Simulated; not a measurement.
Reaction (redistribution): `BB[SiH3]` + `BC(B)C` → `BC(C)B[SiH3]` + `BB`

Calculated with an electronic-structure code (gas phase, PBE0-D4/def2-TZVP geometries, no zero-point term in ΔE). CCSD(T)/CBS is the MP2 limit (def2-TZVPP, def2-QZVPP) plus CCSD(T) − MP2 in def2-TZVPP, frozen cores. DFT in def2-TZVPP. B3LYP here is the variant with VWN-RPA as its local correlation; programs differ in this. Each species was taken in one conformer, which may not be the lowest.

```json
{"level": "PBE0-D4", "ΔE (kJ/mol)": "13.0", "difference from CCSD(T)/CBS": "1.2"}
{"level": "ωB97M-V", "ΔE (kJ/mol)": "12.2", "difference from CCSD(T)/CBS": "0.4"}
{"level": "B2PLYP", "ΔE (kJ/mol)": "14.8", "difference from CCSD(T)/CBS": "3.0"}
{"level": "PBE0", "ΔE (kJ/mol)": "15.3", "difference from CCSD(T)/CBS": "3.5"}
{"level": "B3LYP", "ΔE (kJ/mol)": "17.0", "difference from CCSD(T)/CBS": "5.2"}
{"level": "MP2/def2-TZVPP", "ΔE (kJ/mol)": "11.3", "difference from CCSD(T)/CBS": "-0.5"}
{"level": "SCS-MP2/def2-TZVPP", "ΔE (kJ/mol)": "11.1", "difference from CCSD(T)/CBS": "-0.7"}
{"level": "CCSD(T)/def2-TZVPP", "ΔE (kJ/mol)": "11.5", "difference from CCSD(T)/CBS": "-0.3"}
{"level": "MP2/def2-QZVPP", "ΔE (kJ/mol)": "11.5", "difference from CCSD(T)/CBS": "-0.3"}
{"level": "MP2/CBS(def2)", "ΔE (kJ/mol)": "11.5", "difference from CCSD(T)/CBS": "-0.3"}
{"level": "CCSD(T)/CBS", "ΔE (kJ/mol)": "11.8", "difference from CCSD(T)/CBS": "0"}
```

Largest T1 diagnostic among the species: 0.015.

The D4 term adds −3.9 kJ/mol with B3LYP and −2.4 kJ/mol with PBE0; it sums over pairs of atoms, weighted by their polarisabilities, and B3LYP, whose exchange is more repulsive, gets the larger term.

CCSD(T)/CBS has its own doubt, a few kJ/mol and more with outer-core shells, so smaller differences from it don't rank the levels.

Wall times of runs on species here (6 to 15 atoms): PBE0-D4/def2-TZVPP single point (4 runs), 0.75 to 3.7 s each; wB97M-V/def2-TZVPP single point (4 runs), 3 to 17 s each; PBE0-D4/def2-TZVP relaxation (4 runs), 2.6 to 64 s each; CCSD(T)/def2-TZVPP single point (4 runs), 2.3 s to 11 min each. They ran on 2 to 4 threads of various AMD EPYC, Arm Neoverse and Intel Xeon processors. The hosts were shared, so the times are rough. The program was a development build.
